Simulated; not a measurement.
Results of a calculation; reference values are marked as such.
Species: the copper ion Cu2+. Configuration: [Ar] 3d8.75 4f0.25 (fractional occupations, a model configuration). Level of theory: non-relativistic Kohn-Sham, TPSS, spin-polarised, spherical densities, point nucleus; open shells are filled with parallel spins first; meta-GGA in the generalised Kohn-Sham scheme (a radial shooting solver on a logarithmic mesh with Libxc functionals).

Normalised radial functions P(r) = r R(r), r in bohr:

r	3s down	3p down	4f up
0.002351	0.0786	0.0014	0.0000
0.002715	0.0898	0.0019	0.0000
0.003161	0.1032	0.0025	0.0000
0.003679	0.1183	0.0034	0.0000
0.004283	0.1352	0.0046	0.0000
0.004947	0.1531	0.0061	0.0000
0.005759	0.1739	0.0081	0.0000
0.006704	0.1967	0.0109	0.0000
0.007805	0.2214	0.0145	0.0000
0.009086	0.2477	0.0193	0.0000
0.01049	0.2738	0.0252	0.0000
0.01222	0.3017	0.0333	0.0000
0.01422	0.3292	0.0439	0.0000
0.01656	0.3548	0.0575	0.0000
0.01912	0.3756	0.0739	0.0000
0.02226	0.3917	0.0957	0.0000
0.02591	0.3989	0.1230	0.0000
0.03017	0.3938	0.1568	0.0000
0.03512	0.3728	0.1979	0.0000
0.04056	0.3346	0.2441	0.0000
0.04722	0.2717	0.3004	0.0000
0.05497	0.1832	0.3639	0.0000
0.06399	0.0687	0.4324	0.0000
0.0739	-0.0617	0.4987	0.0000
0.08603	-0.2162	0.5647	0.0000
0.1002	-0.3766	0.6187	0.0000
0.1166	-0.5256	0.6503	0.0000
0.1357	-0.6414	0.6472	0.0001
0.1568	-0.6977	0.6009	0.0001
0.1825	-0.6782	0.4963	0.0001
0.2125	-0.5613	0.3289	0.0002
0.2473	-0.3421	0.1005	0.0003
0.2856	-0.0517	-0.1611	0.0005
0.3325	0.3113	-0.4624	0.0008
0.3871	0.6840	-0.7575	0.0011
0.4507	1.0088	-1.0084	0.0017
0.5247	1.2317	-1.1795	0.0025
0.6059	1.3178	-1.2465	0.0036
0.7054	1.2719	-1.2123	0.0053
0.8212	1.1123	-1.0872	0.0076
0.956	0.8851	-0.9019	0.0112
1.104	0.6524	-0.7024	0.0160
1.285	0.4281	-0.4969	0.0235
1.496	0.2513	-0.3205	0.0344
1.742	0.1304	-0.1867	0.0501
2.028	0.0590	-0.0971	0.0722
2.342	0.0241	-0.0464	0.1007
2.726	0.0079	-0.0185	0.1397
3.174	0.0021	-0.0062	0.1876
3.695	0.0004	-0.0017	0.2411
4.267	0.0001	-0.0004	0.3024
4.968	0.0000	-0.0001	0.3659
5.783	0.0000	0.0000	0.4170
6.733	0.0000	0.0000	0.4418
7.838	0.0000	0.0000	0.3894
9.052	0.0000	0.0000	0.3115
10.54	0.0000	0.0000	0.2195
12.27	0.0000	0.0000	0.1325
14.28	0.0000	0.0000	0.0658
16.49	0.0000	0.0000	0.0275
19.2	0.0000	0.0000	0.0086
22.35	0.0000	0.0000	0.0020

3s down: eigenvalue -140.70 eV, 2 radial nodes at r = 0.0692, 0.292 bohr, <r> = 0.719 bohr, 90 % of the charge inside 1.08 bohr. 3p down: eigenvalue -100.07 eV, 1 radial node at r = 0.262 bohr, <r> = 0.748 bohr, 90 % of the charge inside 1.15 bohr. 4f up: eigenvalue -5.044 eV, 0 radial nodes, <r> = 7.11 bohr, 90 % of the charge inside 10.1 bohr.

Time and hardware: the run behind this took 0.23 s on one thread (processor not recorded).
